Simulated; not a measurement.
Values are calculated unless marked as measured or tabulated.
The carbon ion C3+, 3 electrons, occupied as [He] 2s0.5 3d0.5 (fractional occupations, a model configuration).

Code: a radial shooting solver on a logarithmic mesh with Libxc functionals. Model: scalar-relativistic Kohn-Sham, PW91, spin-polarised, spherical densities, point nucleus; open shells are filled with parallel spins first.

Energy parts (hartree):
| part | energy |
|---|---|
| total | -34.02826 |
| kinetic | 34.00347 |
| electron-nucleus | -72.90969 |
| Hartree | 8.69617 |
| exchange-correlation | -3.81821 |

Orbitals (lengths in bohr, moments of r in powers of bohr):
orbital,occ.,eigenvalue (hartree),<1/r>,<r>,<r^2>
1s up,1,-12.47275,5.677,0.2687,0.09758
1s down,1,-12.44856,5.678,0.2685,0.09745
2s up,0.5,-2.21601,1.157,1.261,1.861
2p up,0,-1.93015,1.088,1.167,1.650
3s up,0,-0.83109,0.4718,3.091,10.87
3d up,0.5,-0.71823,0.4372,2.689,8.323

The highest occupied level is 3d up at -19.544 eV. The configuration is held as typed, so some empty levels lie below it. Summed over all electrons, <r^2> = 5.287 bohr^2, which gives a Langevin (diamagnetic) susceptibility term of -4.19 x 10^-6 cm^3/mol.

Cost: the calculation behind this took 0.14 s of wall time on one thread (processor not recorded).
